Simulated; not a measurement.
`[NH2][GaH][CH2][SiH3]` + `CS[Si]O` → `CS[Si]O[SiH3]` + `[CH3][GaH][NH2]`  (ligand exchange at the Si–C bond)

Computed with an electronic-structure code on PBE0-D4/def2-TZVP structures; ΔE is electronic, products minus reactants. CBS: MP2 limit from def2 TZ/QZ plus the TZ coupled-cluster correction, frozen cores. This one scheme is used for every species. Functionals use def2-TZVPP. B3LYP here is the variant with VWN-RPA as its local correlation; programs differ in this. For Ga outer-core shells are correlated without core-valence functions, which leaves a few kJ/mol of doubt a bond. Scalar relativity is left out up to krypton. Each species was taken in one conformer, which may not be the lowest.

`[NH2][GaH][CH2][SiH3]`:

Cartesian coordinates in Å:
```
N -0.271 -2.196 -0.324
Ga 0.434 -0.762 -1.185
C -0.192 1.009 -0.596
Si 0.057 1.301 1.227
H -0.028 -3.151 -0.527
H -0.924 -2.131 0.439
H 1.478 -1.048 -2.311
H -1.264 1.077 -0.814
H 0.312 1.787 -1.175
H 1.494 1.153 1.592
H -0.716 0.303 2.018
H -0.381 2.659 1.656
```

`CS[Si]O`:

```xyz
8

C     0.092   -0.284   -1.521
S    -0.283   -0.751    0.191
Si    0.227    1.084    1.181
O    -0.102    0.700    2.751
H    -0.812   -0.374   -2.121
H     0.858   -0.952   -1.913
H     0.454    0.745   -1.567
H    -0.433   -0.168    2.999
```

`CS[Si]O[SiH3]`:

Z-matrix (Å, degrees):
```
C
S 1 1.812
H 1 1.089 2 108.7
H 1 1.088 2 110.3 3 -120.5
H 1 1.089 2 108.6 3 119.0
Si 2 2.139 1 108.5 3 119.6
O 6 1.654 2 101.9 1 -0.0
Si 7 1.647 6 140.1 2 -179.8
H 8 1.483 7 108.6 6 119.5
H 8 1.483 7 108.6 6 -121.2
H 8 1.486 7 110.4 6 -0.9
```

`[CH3][GaH][NH2]`:

Z-matrix (Å, degrees):
```
C
Ga 1 1.962
H 1 1.093 2 110.5
H 1 1.093 2 110.4 3 118.4
H 1 1.091 2 111.7 3 -120.8
N 2 1.819 1 118.1 3 121.0
H 2 1.566 1 126.4 3 -59.0
H 6 1.006 2 124.0 1 -180.0
H 6 1.006 2 124.3 1 -0.0
```

| species | B3LYP energy (Eh) |
| --- | --- |
| `[NH2][GaH][CH2][SiH3]` | -2312.16723 |
| `CS[Si]O` | -803.58182 |
| `CS[Si]O[SiH3]` | -1094.34253 |
| `[CH3][GaH][NH2]` | -2021.44101 |

(1) Work out ΔE.

Largest T1 diagnostic among the species: 0.014.

Results:

(1) ΔE = (-1094.34253) + (-2021.44101) − (-2312.16723) − (-803.58182) = -0.03449 Eh = -90.6 kJ/mol. CCSD(T)/CBS gives -82.2 kJ/mol.

In def2-TZVPP, CCSD(T) changes the Hartree–Fock value by +19.2 kJ/mol (the triples alone add +2.4 kJ/mol) and MP2 changes it by +19.2 kJ/mol.

Wall-clock times of runs on species here (8 to 12 atoms): PBE0-D4/def2-TZVPP single point (4 runs), 2.6 to 6 s each on 2 to 4 threads; PBE0-D4/def2-TZVP relaxation (4 runs), 46 to 77 s each on 2 to 4 threads; CCSD(T)/def2-TZVPP single point (4 runs), 15 s to 3.7 min each on 2 to 4 threads, plus one NVIDIA H100 GPU for one of the runs; PBE0-D4/def2-TZVP vibrational analysis (3 runs), 2.1 to 2.9 min each on 2 to 4 threads. They ran on various AMD EPYC, Arm Neoverse and Intel Xeon processors (where recorded). Some hosts and some GPUs were shared, and the program was a development build.
